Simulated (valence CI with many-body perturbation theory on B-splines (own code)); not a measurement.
# Energy levels of Lv⁶⁵⁺

Computed by relativistic CI+MBPT: five valence electrons over a frozen Dirac-Fock core [Kr] 4d10, radial functions for each j: 7 s, 7 p, 7 d, 7 f, 4 g, 2 h, with the one-electron correlation potential Σ1, the two-electron term Σ2, the three-electron term Σ3, Breit, model QED; selected CI, second order for the rest, scaled by the run's own slope (own B-spline code, finite nucleus).

No measured spectrum was set against this ion. As an estimate, large intervals hold to a few tenths of a per cent, small ones and those within an open d or f shell to about a per cent. Among the levels kept, up to 970 cm⁻¹ of a level comes from second order outside the variational space, and about a tenth of that is noise between levels of different J, which matters for small intervals. Only levels of the ground parity were solved; by the run's estimate the other parity begins above the list, which can be wrong where configurations are misplaced. The start configuration was taken from a lighter ion of the sequence.

Levels 181 to 191 of 191, with energies above the lowest level, (4f5/2^5) J=5/2. "Leading %" is the weight of the configuration and term that name the level; weights of strongly mixed levels are sums over their largest components and can fall short. In the jj column 3d3/2^4 stands for four electrons in 3d with j = 3/2. Lifetimes count E1, E2, E3, M1 and M2 decay at the calculated energies, and are blank where another channel may lead or the interval is too uncertain; long ones can be off by a factor of two.

| No. | Configuration | Term | J | E (eV) | Leading % | Lifetime | Second component | g | Leading jj |
| --- | --- | --- | --- | --- | --- | --- | --- | --- | --- |
| 181 | 4f5 | 4F° | 3/2 | 236.75 | 26 | 284 ns | 25 % 4f5 2D° | 1.017 | 4f5/2 4f7/2^4 (98 %) |
| 182 | 4f5 | 4F° | 5/2 | 237.63 | 26 | 256 ns | 24 % 4f5 2F° | 1.020 | 4f5/2 4f7/2^4 (97 %) |
| 183 | 4f5 | 2G° | 9/2 | 237.98 | 42 | 351 ns | 26 % 4f5 2H° | 1.054 | 4f5/2 4f7/2^4 (96 %) |
| 184 | 4f5 | 2D° | 5/2 | 238.97 | 53 | 362 ns | 26 % 4f5 2F° | 1.105 | 4f5/2 4f7/2^4 (85 %) |
| 185 | 4f5 | 2F° | 7/2 | 239.30 | 38 | 377 ns | 26 % 4f5 2G° | 1.101 | 4f5/2 4f7/2^4 (93 %) |
| 186 | 4f5 | 2I° | 13/2 | 241.07 | 40 | 399 ns | 38 % 4f5 2K° | 1.019 | 4f5/2 4f7/2^4 (98 %) |
| 187 | 4f5 | 2H° | 11/2 | 242.17 | 52 | 387 ns | 19 % 4f5 2I° | 1.076 | 4f5/2 4f7/2^4 (92 %) |
| 188 | 4f5 | 2P° | 1/2 | 247.85 | 79 | 369 ns | 20 % 4f5 4D° | 0.530 | 4f5/2 4f7/2^4 (96 %) |
| 189 | 4f5 | 2H° | 9/2 | 248.28 | 43 | 382 ns | 36 % 4f5 2G° | 1.014 | 4f5/2 4f7/2^4 (96 %) |
| 190 | 4f5 | 2P° | 3/2 | 248.88 | 47 | 370 ns | 32 % 4f5 2D° | 1.120 | 4f5/2 4f7/2^4 (84 %) |
| 191 | 4f5 | 2F° | 7/2 | 249.34 | 49 | 364 ns | 33 % 4f5 2G° | 1.035 | 4f5/2 4f7/2^4 (91 %) |

Where two levels of one J and parity lie close, their mixing, g and order are uncertain.

Time and hardware: the run behind this took 4.2 min of wall time on one thread of Intel Xeon at 2.3 GHz. The host was shared with other jobs, which can slow a run.
